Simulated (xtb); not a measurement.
xtb input (GFN1-xTB):

```bash
xtb mol.xyz --gfn 1 --sp --chrg 1 --uhf 1
```
mol.xyz:
```
4

Si    -0.22519578    -0.19792757    -0.01953495
O     -1.43374685    -1.26013922    -0.12437258
Cl    -0.52610980     1.55083193    -0.82296122
Cl     1.38626954    -0.79482606     0.89757710
```

End of the output:

```
         :::::::::::::::::::::::::::::::::::::::::::::::::::::
         ::                     SUMMARY                     ::
         :::::::::::::::::::::::::::::::::::::::::::::::::::::
         :: total energy             -14.669546033828 Eh    ::
         :: gradient norm              0.103668260055 Eh/a0 ::
         :: HOMO-LUMO gap              5.431590845431 eV    ::
         ::.................................................::
         :: SCC energy               -14.731752117403 Eh    ::
         :: -> electrostatic           0.131392645485 Eh    ::
         :: repulsion energy           0.063889054469 Eh    ::
         :: dispersion energy         -0.001682970895 Eh    ::
         :: halogen bond corr.         0.000000000000 Eh    ::
         :: add. restraining           0.000000000000 Eh    ::
         :: total charge               1.000000000000 e     ::
         :::::::::::::::::::::::::::::::::::::::::::::::::::::

           -------------------------------------------------
          |                Property Printout                |
           -------------------------------------------------

    * Orbital Energies and Occupations

         #    Occupation            Energy/Eh            Energy/eV
      -------------------------------------------------------------
         1        2.0000           -1.1773033             -32.0361
         2        2.0000           -1.1764174             -32.0119
         3        2.0000           -0.9274960             -25.2385
         4        2.0000           -0.8020809             -21.8257
         5        2.0000           -0.7372754             -20.0623
         6        2.0000           -0.7242429             -19.7077
         7        2.0000           -0.7182293             -19.5440
         8        2.0000           -0.7070661             -19.2402
         9        2.0000           -0.7059219             -19.2091
        10        2.0000           -0.7013407             -19.0845
        11        1.9990           -0.6922250             -18.8364
        12        1.0010           -0.6791692             -18.4811 (HOMO)
        13                         -0.4795619             -13.0495 (LUMO)
        14                         -0.4181445             -11.3783
        15                         -0.3425702              -9.3218
Note: The following floating-point exceptions are signalling: IEEE_DENORMAL
normal termination of xtb
        16                         -0.3333886              -9.0720
        17                         -0.3184309              -8.6649
        18                         -0.3110386              -8.4638
        19                         -0.3103485              -8.4450
        20                         -0.3088785              -8.4050
        21                         -0.3081960              -8.3864
        22                         -0.3072739              -8.3613
        23                         -0.2821796              -7.6785
       ...                                ...                  ...
        31                          1.1688265              31.8054
      -------------------------------------------------------------
                  HL-Gap            0.1996073 Eh            5.4316 eV
             Fermi-level           -0.6325313 Eh          -17.2121 eV

  Mulliken/CM5 charges         n(s)   n(p)   n(d)
     1Si    0.59894  0.48945   1.022  1.148  1.232
     2O    -0.33463 -0.33872   1.714  4.620  0.000
     3Cl    0.36784  0.42463   1.895  4.745 -0.009
     4Cl    0.36785  0.42464   1.895  4.745 -0.009

Wiberg/Mayer (AO) data.
largest (>0.10) Wiberg bond orders for each atom

 ---------------------------------------------------------------------------
     #   Z sym  total        # sym  WBO       # sym  WBO       # sym  WBO
 ---------------------------------------------------------------------------
     1  14 Si   4.942 --     2 O    1.914     4 Cl   1.514     3 Cl   1.514
     2   8 O    2.333 --     1 Si   1.914     4 Cl   0.209     3 Cl   0.209
     3  17 Cl   1.974 --     1 Si   1.514     4 Cl   0.251     2 O    0.209
     4  17 Cl   1.974 --     1 Si   1.514     3 Cl   0.251     2 O    0.209
 ---------------------------------------------------------------------------

Topologies differ in total number of bonds
Writing topology from bond orders to xtbtopo.mol

 dipole moment from electron density (au)
     X       Y       Z
   1.5985   1.4049   0.1387  total (Debye):    5.421

           -------------------------------------------------
          | TOTAL ENERGY              -14.669546033828 Eh   |
          | GRADIENT NORM               0.103668260055 Eh/α |
          | HOMO-LUMO GAP               5.431590845431 eV   |
           -------------------------------------------------

------------------------------------------------------------------------
------------------------------------------------------------------------
 total:
 SCF:
```
